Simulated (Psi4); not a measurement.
C3H7O2, charge -1, singlet, geometry from GFN2-xTB (a state made from the parent by changing its charge) (a gas-phase anion, which may not be bound at this level); Psi4 1.11 with CAM-B3LYP/STO-3G.

Here is a job for Psi4.
```
memory 2 GB

molecule {
-1 1
C     1.16148178    1.07440931   -0.01354193
C     0.58090193   -0.37898641    0.11992827
O     0.95245009   -1.03689518    1.18436146
C    -0.99023775   -0.23630440    0.04919814
O    -1.46724584    0.33697079   -1.17264370
H     0.90045085    1.65004019    0.87414380
H     2.24706218    1.02474447   -0.08483372
H     0.76101945    1.56673367   -0.89947361
H     0.85550716   -0.89054420   -0.87139428
H    -1.31548879    0.37882895    0.90120237
H    -1.41362368   -1.24223813    0.17707521
H    -2.42943692    0.35711934   -1.12396889
}

set {
  basis sto-3g
  cholesky_tolerance 1e-6
  scf_type cd
}

energy('cam-b3lyp')
print_variables()
```

What the program printed (banner, timings and long lists left out):

```
   => Loading Basis Set <=

    Name: STO-3G
    Role: ORBITAL
    Keyword: BASIS

Traceback (most recent call last):
  File "psi4", line 375, in <module>
  File "<string>", line 34, in <module>
  File "site-packages/psi4/driver/driver.py", line 533, in energy
  File "site-packages/psi4/driver/procrouting/proc.py", line 2760, in run_scf
  File "site-packages/psi4/driver/procrouting/proc.py", line 1939, in scf_helper
  File "site-packages/psi4/driver/procrouting/proc.py", line 1433, in scf_wavefunction_factory
  File "site-packages/psi4/driver/procrouting/proc.py", line 1397, in build_functional_and_disp
  File "site-packages/psi4/driver/procrouting/dft/superfunctionals.py", line 135, in build_superfunctional

psi4.driver.p4util.exceptions.ValidationError: SCF: SCF_TYPE (CD) not supported for range-separated functionals, plese use SCF_TYPE = 'DF' to automatically select the correct JK build.

Printing out the relevant lines from the Psithon --> Python processed input file:
    """)
    core.IO.set_default_namespace("")
    core.set_global_option("BASIS", "sto-3g")
    core.set_global_option("CHOLESKY_TOLERANCE", 1e-6)
    core.set_global_option("SCF_TYPE", "cd")
--> energy('cam-b3lyp')
    print_variables()

!----------------------------------------------------------------------------------!
!                                                                                  !
!  SCF: SCF_TYPE (CD) not supported for range-separated functionals, plese use     !
!     SCF_TYPE = 'DF' to automatically select the correct JK build.                !
!                                                                                  !
!----------------------------------------------------------------------------------!
```

The program refused the input.
